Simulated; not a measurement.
**Nudged elastic band run: AlH8N3**

The input (input.yaml):

```yaml
crystal:
  periodic: [false, false, false]
  atoms:
    - { symbol: Al, position_ang: [0.080354, -0.026894, 0.67705] }
    - { symbol: H, position_ang: [0.861959, -0.833056, 1.839678] }
    - { symbol: "N", position_ang: [0.645605, 1.655971, 0.201525] }
    - { symbol: "N", position_ang: [-1.710883, -0.335078, 0.403438] }
    - { symbol: H, position_ang: [1.423606, -1.781269, -0.983027] }
    - { symbol: "N", position_ang: [0.757023, -0.999961, -1.036942] }
    - { symbol: H, position_ang: [1.474946, 2.059672, 0.648193] }
    - { symbol: H, position_ang: [-0.032507, 2.416999, 0.094129] }
    - { symbol: H, position_ang: [-2.359738, 0.451253, 0.297491] }
    - { symbol: H, position_ang: [-2.195723, -1.045453, 0.960835] }
    - { symbol: H, position_ang: [1.164299, -0.242015, -1.605742] }
    - { symbol: H, position_ang: [-0.108942, -1.320471, -1.49653] }
basis:
  gaussian: { orbitals: def2-SVP }
hamiltonian:
  xc: pbe
  dispersion: d4
neb:
  order_check: false
  images: 5
  f_tol: 0.05
  max_iterations: 60
  final_atoms:
    - { symbol: Al, position_ang: [-0.30685072, 0.48991761, -0.18592251] }
    - { symbol: H, position_ang: [1.62481929, -2.64677877, 1.21009214] }
    - { symbol: "N", position_ang: [0.35251631, 2.11437574, 0.16303861] }
    - { symbol: "N", position_ang: [-1.88184861, -0.02141804, 0.48436825] }
    - { symbol: H, position_ang: [1.36726981, -2.16700486, 0.65946422] }
    - { symbol: "N", position_ang: [0.63072861, -0.65512867, -1.20269284] }
    - { symbol: H, position_ang: [1.0703442, 2.59020365, -0.38534793] }
    - { symbol: H, position_ang: [0.06802452, 2.70650949, 0.94499693] }
    - { symbol: H, position_ang: [-2.60624418, 0.60723348, 0.83497435] }
    - { symbol: H, position_ang: [-2.18090025, -0.99134447, 0.59795384] }
    - { symbol: H, position_ang: [1.62035386, -0.55877114, -1.43717502] }
    - { symbol: H, position_ang: [0.24178615, -1.46809601, -1.68365203] }
  initial_path:
    images:
      - { positions_ang: [[0.080354, -0.026894, 0.67705], [0.861959, -0.833056, 1.839678], [0.645605, 1.655971, 0.201525], [-1.710883, -0.335078, 0.403438], [1.423606, -1.781269, -0.983027], [0.757023, -0.999961, -1.036942], [1.474946, 2.059672, 0.648193], [-0.032507, 2.416999, 0.094129], [-2.359738, 0.451253, 0.297491], [-2.195723, -1.045453, 0.960835], [1.164299, -0.242015, -1.605742], [-0.108942, -1.320471, -1.49653]] }
      - { positions_ang: [[-0.01198244, 0.0704766, 0.53936415], [0.9191993, -0.92096698, 1.58117606], [0.61156007, 1.72906198, 0.26542745], [-1.77068959, -0.28340302, 0.45810933], [1.29730929, -1.59577357, -0.62630038], [0.77031283, -1.02385057, -1.10057367], [1.46226885, 2.08353449, 0.43035936], [0.0462796, 2.49494262, 0.3770405], [-2.44627309, 0.43746206, 0.51189889], [-2.21679241, -1.06857734, 0.79285694], [1.30402626, -0.42913915, -1.67156309], [0.03478032, -1.49406912, -1.55769755]] }
      - { positions_ang: [[-0.10431888, 0.16784719, 0.40167831], [0.97643961, -1.00887795, 1.32267411], [0.57751513, 1.80215295, 0.3293299], [-1.83049618, -0.23172803, 0.51278066], [1.17101258, -1.41027815, -0.26957375], [0.78360267, -1.04774013, -1.16420534], [1.44959171, 2.10739698, 0.21252572], [0.1250662, 2.57288625, 0.65995201], [-2.53280818, 0.42367112, 0.72630677], [-2.23786183, -1.09170168, 0.62487889], [1.44375352, -0.6162633, -1.73738417], [0.17850265, -1.66766724, -1.6188651]] }
      - { positions_ang: [[-0.19665532, 0.26521779, 0.26399246], [1.03367991, -1.09678893, 1.06417217], [0.5434702, 1.87524393, 0.39323235], [-1.89030277, -0.18005305, 0.56745199], [1.04471587, -1.22478272, 0.08715287], [0.7968925, -1.0716297, -1.227837], [1.43691456, 2.13125946, -0.00530793], [0.20385281, 2.65082987, 0.94286351], [-2.61934328, 0.40988018, 0.94071466], [-2.25893124, -1.11482602, 0.45690083], [1.58348078, -0.80338745, -1.80320526], [0.32222497, -1.84126536, -1.68003265]] }
      - { positions_ang: [[-0.23338712, 0.34011773, 0.1140208], [1.23072637, -1.61345221, 1.11281216], [0.4798189, 1.95495454, 0.3165011], [-1.88748471, -0.12717472, 0.53975741], [1.15223385, -1.53885677, 0.27792332], [0.74150454, -0.93279602, -1.21945562], [1.31472444, 2.28424086, -0.13198793], [0.15857671, 2.66938975, 0.94357465], [-2.61497691, 0.47566461, 0.90546789], [-2.23292091, -1.0736655, 0.5039185], [1.59577181, -0.72184868, -1.68119518], [0.29541203, -1.71687558, -1.68123911]] }
      - { positions_ang: [[-0.27011892, 0.41501767, -0.03595085], [1.42777283, -2.13011549, 1.16145215], [0.4161676, 2.03466514, 0.23976985], [-1.88466666, -0.07429638, 0.51206283], [1.25975183, -1.85293082, 0.46869377], [0.68611657, -0.79396235, -1.21107423], [1.19253432, 2.43722225, -0.25866793], [0.11330062, 2.68794962, 0.94428579], [-2.61061054, 0.54144905, 0.87022112], [-2.20691058, -1.03250499, 0.55093617], [1.60806283, -0.64030991, -1.5591851], [0.26859909, -1.59248579, -1.68244557]] }
      - { positions_ang: [[-0.30685072, 0.48991761, -0.18592251], [1.62481929, -2.64677877, 1.21009214], [0.35251631, 2.11437574, 0.16303861], [-1.88184861, -0.02141804, 0.48436825], [1.36726981, -2.16700486, 0.65946422], [0.63072861, -0.65512867, -1.20269284], [1.0703442, 2.59020365, -0.38534793], [0.06802452, 2.70650949, 0.94499693], [-2.60624418, 0.60723348, 0.83497435], [-2.18090025, -0.99134447, 0.59795384], [1.62035386, -0.55877114, -1.43717502], [0.24178615, -1.46809601, -1.68365203]] }
```

Launched with:

```bash
$ dft run input.yaml --threads 2 --pin off --max-ram 3072MiB --backend cpu --events-out ev --progress --plain --runs-dir out
```

Output, in part (warnings, iteration lines, the closing report on the highest movable image, with atoms numbered from 0):

```
NEB end point (image 0): max|allowed force component| = 2.036e-2 eV/Å (the criterion of neb.relax_end_points is 1.000e-2)
NEB end point (image 6): max|allowed force component| = 2.765e-2 eV/Å (the criterion of neb.relax_end_points is 1.000e-2)
NEB iter   1: max|band force component| = 5.219e0 eV/Å  barrier→ = 1.6455 eV  barrier← = 1.2068 eV  Δτ_max = 0.2000 Å  (190 SCF iters)
NEB iter   2: max|band force component| = 1.323e0 eV/Å  barrier→ = 1.1890 eV  barrier← = 0.7503 eV  Δτ_max = 0.1950 Å  (144 SCF iters)
NEB iter   3: max|band force component| = 2.419e0 eV/Å  barrier→ = 1.2704 eV  barrier← = 0.8318 eV  Δτ_max = 0.1001 Å  (150 SCF iters)
NEB iter   4: max|band force component| = 6.841e-1 eV/Å  barrier→ = 1.1135 eV  barrier← = 0.6749 eV  Δτ_max = 0.1975 Å  (137 SCF iters)
NEB iter   5: max|band force component| = 2.775e-1 eV/Å  barrier→ = 1.0890 eV  barrier← = 0.6503 eV  CI = image 3  Δτ_max = 0.1976 Å  (136 SCF iters)
NEB iter   6: max|band force component| = 3.856e-1 eV/Å  barrier→ = 1.0725 eV  barrier← = 0.6338 eV  CI = image 3  Δτ_max = 0.0994 Å  (140 SCF iters)
NEB iter   7: max|band force component| = 1.565e-1 eV/Å  barrier→ = 1.0658 eV  barrier← = 0.6272 eV  CI = image 3  Δτ_max = 0.1687 Å  (142 SCF iters)
NEB iter   8: max|band force component| = 2.300e-1 eV/Å  barrier→ = 1.0626 eV  barrier← = 0.6240 eV  CI = image 3  Δτ_max = 0.0500 Å  (134 SCF iters)
NEB iter   9: max|band force component| = 1.289e-1 eV/Å  barrier→ = 1.0586 eV  barrier← = 0.6199 eV  CI = image 3  Δτ_max = 0.0418 Å  (141 SCF iters)
NEB iter  10: max|band force component| = 8.007e-2 eV/Å  barrier→ = 1.0576 eV  barrier← = 0.6189 eV  CI = image 3  Δτ_max = 0.0279 Å  (142 SCF iters)
NEB iter  11: max|band force component| = 2.613e-2 eV/Å  barrier→ = 1.0562 eV  barrier← = 0.6175 eV  CI = image 3  Δτ_max = 0.0000 Å  (274 SCF iters)
Total energy: -11183.90200382 eV, -411.0008179195 hartree
Atom 0 at    -0.102150     0.127208     0.181344 Å, force     0.015276    -0.018398    -0.012659 eV/Å
Atom 1 at     0.781666    -1.218813     1.134233 Å, force    -0.000812    -0.004470     0.009632 eV/Å
Atom 2 at     0.536573     1.798916     0.297425 Å, force     0.006822    -0.009974    -0.011543 eV/Å
Atom 3 at    -1.815968    -0.282540     0.526564 Å, force    -0.006157     0.027135    -0.006840 eV/Å
Atom 4 at     0.981334    -1.372767     0.141690 Å, force    -0.003353     0.005840     0.001679 eV/Å
Atom 5 at     0.793808    -0.896791    -1.175322 Å, force    -0.019851     0.014843     0.020799 eV/Å
Atom 6 at     1.340378     2.156771    -0.222500 Å, force    -0.003350     0.008456     0.005818 eV/Å
Atom 7 at     0.304406     2.446520     1.053213 Å, force    -0.001042    -0.002318     0.002325 eV/Å
Atom 8 at    -2.588680     0.369607     0.377380 Å, force    -0.004609    -0.002349    -0.005781 eV/Å
Atom 9 at    -2.118623    -1.035301     1.146826 Å, force     0.011836    -0.016357     0.008908 eV/Å
Atom 10 at     1.637242    -0.581090    -1.668578 Å, force     0.005136     0.000320    -0.006132 eV/Å
Atom 11 at     0.250012    -1.512021    -1.792178 Å, force     0.000105    -0.002729    -0.006206 eV/Å
Dipole moment:     0.096078     0.016385    -0.257522 e Å
```

The run converged. A vibrational analysis at the climbing image gives one clearly imaginary mode, 981i cm⁻¹: a first-order saddle point. The orbitals stay closed-shell, which can raise the energy where a bond breaks towards radicals; this wasn't checked here.

Final band (atoms are numbered from 1 in the order of the input):

```csv
image,path coordinate (Å),energy (eV),Al1–H2 (Å),H5–N6 (Å),H2–H5 (Å)
0,0.00,0.00,1.62,1.03,3.03
1,0.94,0.00,1.62,1.03,2.83
2,1.88,0.17,1.64,1.03,2.11
3,2.82,1.06,1.87,1.41,1.02
4,3.80,0.53,2.63,2.27,0.78
5,4.78,0.45,3.39,2.49,0.78
6,5.75,0.44,3.94,2.51,0.77
```

Run time: 73 s on 2 threads of Intel(R) Xeon(R) Platinum 8375C CPU @ 2.90GHz (Ice Lake), on a shared host, peak memory 0.2 GiB.
